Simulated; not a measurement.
Reactions of CH7AlOSSi, SMILES `[AlH2][O]CS[SiH3]`.

Program: an electronic-structure code. Geometries: PBE0-D4/def2-TZVP. ΔE: electronic, gas phase. CCSD(T)/CBS is the MP2 limit (def2-TZVPP, def2-QZVPP) plus CCSD(T) − MP2 in def2-TZVPP, frozen cores. This one scheme is used for every species. For Ge outer-core shells are correlated without core-valence functions, which leaves a few kJ/mol of doubt a bond. Scalar relativity is left out up to krypton. Each species was taken in one conformer, which may not be the lowest. Close contacts that the SMILES don't draw, and that count in the energies: S···Al 2.50 Å in `[AlH2][O]CS[SiH3]`; S···Al 2.54 Å in `[AlH2][O]CS`.

Q: Order these by ΔE at CCSD(T)/CBS, lowest first. (Best estimate.)
A. `[AlH2][O]CS[SiH3]` + `[OH][AlH2]` → `[AlH2][O][AlH2]` + `OCS[SiH3]`
B. `[AlH2][O]CS[SiH3]` + `N[SiH2]S` → `N[SiH2][S][AlH2]` + `OCS[SiH3]`
C. `[AlH2][O]CS[SiH3]` → `C[O][AlH][SiH2]S`
D. `[AlH2][O]CS[SiH3]` + H₂ → `C[O][AlH2]` + `[SiH3]S`
E. `[AlH2][O]CS[SiH3]` → `[AlH2][O]CS` + `[SiH2]`
F. `[AlH2][O]CS[SiH3]` + `F[SiH2][GeH3]` → `F[SiH]([AlH2])[GeH3]` + `OCS[SiH3]`
G. `[AlH2][O]CS[SiH3]` + `[CH3][Al]([OH])[F]` → `[OH][Al]([F])[CH2][SiH3]` + `[AlH2][O]CS`
H. `[AlH2][O]CS[SiH3]` + `BN[SiH2]C` → `BN([SiH3])[SiH2]C` + `[AlH2][O]CS`

A: D (-0.37 eV), C (-0.28 eV), A (-0.02 eV), H (+0.15 eV), B (+0.30 eV), G (+0.51 eV), F (+1.69 eV), E (+3.04 eV).

Largest T1 diagnostic: 0.014, for `[SiH2]`.

Wall-clock times of runs on species here: PBE0-D4/def2-TZVP vibrational analysis (16 runs), 0.15 s to 3.9 min each. They ran on 2 to 4 threads of various AMD EPYC, Arm Neoverse and Intel Xeon processors (where recorded), plus one NVIDIA H100 GPU for one of the runs. Some shared hosts and GPUs; development build.
